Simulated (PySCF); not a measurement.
Stepwise substitution at one centre (B Br-H). Isolated molecules, 0 K electronic values unless said otherwise. Strings in code marks are SMILES.

The brightest of the four lowest singlets (TDA) from two functionals at the same geometries (PBE0-D4/def2-TZVP), both in PySCF: PBE-D3(BJ)/def2-TZVP and B3LYP-D3(BJ)/def2-TZVP. B3LYP has the VWN-RPA correlation part, as in Gaussian. Excitations are Tamm–Dancoff values on a coarser integration grid. The basis has no diffuse functions, so Rydberg states are missing or too high.

```json
[
 {"species": "0 of 3 Br replaced by H", "PBE-D3(BJ)/def2-TZVP (eV)": "5.59"},
 {"species": "1 of 3 Br replaced by H (`BrBBr`)", "PBE-D3(BJ)/def2-TZVP (eV)": "5.64"},
 {"species": "2 of 3 Br replaced by H (`BBr`)", "PBE-D3(BJ)/def2-TZVP (eV)": "6.25"}
]
```

Problem. What does B3LYP-D3(BJ)/def2-TZVP give for each?

Solution. 
- 0 of 3 Br replaced by H: 5.94
- 1 of 3 Br replaced by H (`BrBBr`): 5.94
- 2 of 3 Br replaced by H (`BBr`): 6.46
Over these rows, drawn at random from the members with no instability flagged (it was tested for open shells, ions and some series alone), PBE minus B3LYP-D3(BJ): mean -0.28 eV, from -0.35 eV to -0.21 eV.
